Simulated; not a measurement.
Reactions of C$_{2}$H$_{7}$NS (`NCCS`).

Calculated with an electronic-structure code (gas phase, PBE0-D4/def2-TZVP geometries, no zero-point term in ΔE). CCSD(T)/CBS adds triple-zeta CCSD(T) − MP2 to the extrapolated MP2 energy (def2 sets, frozen cores). This one scheme is used for every species, atoms too. No spin–orbit coupling; open shells (•) take unrestricted orbitals. Spin–orbit coupling would lower the free atoms: a little for C, S. def2 core potentials past Kr. Bonds to Te are less sure, by a few kJ/mol each and by 10 to 20 or more in all where they break to atoms, as the def2 sets lack core-valence functions. One conformer a species, not always the lowest.

Order these by ΔE at CCSD(T)/CBS, lowest first. (Best estimate.)
A. `NCCS` → 2 C• + 7 H• + N• + S•
B. `NCCS` + H₂ → `CCN` + H₂S
C. `NCCS` + `NCN` → `NCNCN` + CH₃SH
D. `NCCS` + H₂Te → `SC[TeH]` + CH₃NH₂
E. `NCCS` + `OBF` → `FBOCS` + CH₃NH₂
F. `NCCS` + H₂ → `CCS` + NH₃
G. `NCCS` + H₂S → `SCCS` + NH₃
H. `NCCS` → `CNCS`

F (-21.8 kcal/mol), B (-15.3 kcal/mol), G (-6.1 kcal/mol), D (+2.5 kcal/mol), C (+5.2 kcal/mol), H (+9.3 kcal/mol), E (+15.2 kcal/mol), A (+937.2 kcal/mol).

Largest T1 diagnostic: 0.013, for `FBOCS`.

Wall times of runs on species here: PBE0-D4/def2-TZVP vibrational analysis (15 runs), 0.15 s to 5.4 min each. They ran on 2 to 4 threads of various AMD EPYC, Arm Neoverse and Intel Xeon processors (where recorded). Some shared hosts; development build.
